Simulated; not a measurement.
At XLV, 41 electrons, occupied as [Kr] 4d5. All-electron calculation, Dirac Kohn-Sham, PBE, spin-unpolarised, spherical densities, point nucleus; open shells are shared between the two j in proportion to 2j + 1. Program: a radial shooting solver on a logarithmic mesh with Libxc functionals.

Normalised radial functions P(r) = r R(r) (large component), r in bohr:

| r | 3d5/2 | 4p1/2 | 4p3/2 |
|---|---|---|---|
| 0.0008493 | 0.0000 | 0.0323 | 0.0039 |
| 0.00108 | 0.0001 | 0.0407 | 0.0061 |
| 0.001373 | 0.0001 | 0.0515 | 0.0094 |
| 0.001745 | 0.0002 | 0.0657 | 0.0147 |
| 0.002218 | 0.0004 | 0.0846 | 0.0227 |
| 0.00282 | 0.0008 | 0.1096 | 0.0348 |
| 0.003585 | 0.0016 | 0.1430 | 0.0532 |
| 0.004557 | 0.0032 | 0.1875 | 0.0804 |
| 0.005793 | 0.0063 | 0.2460 | 0.1202 |
| 0.007364 | 0.0122 | 0.3219 | 0.1769 |
| 0.009362 | 0.0233 | 0.4174 | 0.2553 |
| 0.0119 | 0.0439 | 0.5322 | 0.3593 |
| 0.01513 | 0.0815 | 0.6603 | 0.4889 |
| 0.01923 | 0.1477 | 0.7853 | 0.6360 |
| 0.02445 | 0.2601 | 0.8755 | 0.7781 |
| 0.03083 | 0.4348 | 0.8827 | 0.8697 |
| 0.0392 | 0.7083 | 0.7465 | 0.8534 |
| 0.04983 | 1.0926 | 0.4109 | 0.6504 |
| 0.06335 | 1.5752 | -0.1246 | 0.2153 |
| 0.08053 | 2.0894 | -0.7481 | -0.4031 |
| 0.1024 | 2.5021 | -1.2055 | -1.0011 |
| 0.1301 | 2.6420 | -1.1701 | -1.2386 |
| 0.1654 | 2.3890 | -0.4553 | -0.8122 |
| 0.2103 | 1.7842 | 0.7304 | 0.2489 |
| 0.2674 | 1.0524 | 1.7665 | 1.4246 |
| 0.3399 | 0.4630 | 2.0390 | 1.9949 |
| 0.4321 | 0.1408 | 1.5019 | 1.6731 |
| 0.5493 | 0.0269 | 0.7161 | 0.8979 |
| 0.6983 | 0.0028 | 0.2092 | 0.2965 |
| 0.8877 | 0.0001 | 0.0337 | 0.0547 |
| 1.128 | 0.0000 | 0.0026 | 0.0049 |

3d5/2: eigenvalue -4766.7 eV, 0 radial nodes, <r> = 0.152 bohr, 90 % of the charge inside 0.235 bohr. 4p1/2: eigenvalue -2670.1 eV, 2 radial nodes at r = 0.0603, 0.182 bohr, <r> = 0.331 bohr, 90 % of the charge inside 0.474 bohr. 4p3/2: eigenvalue -2481.7 eV, 2 radial nodes at r = 0.0692, 0.200 bohr, <r> = 0.355 bohr, 90 % of the charge inside 0.507 bohr.

The run behind this took 0.15 s of wall time on one thread (processor not recorded).
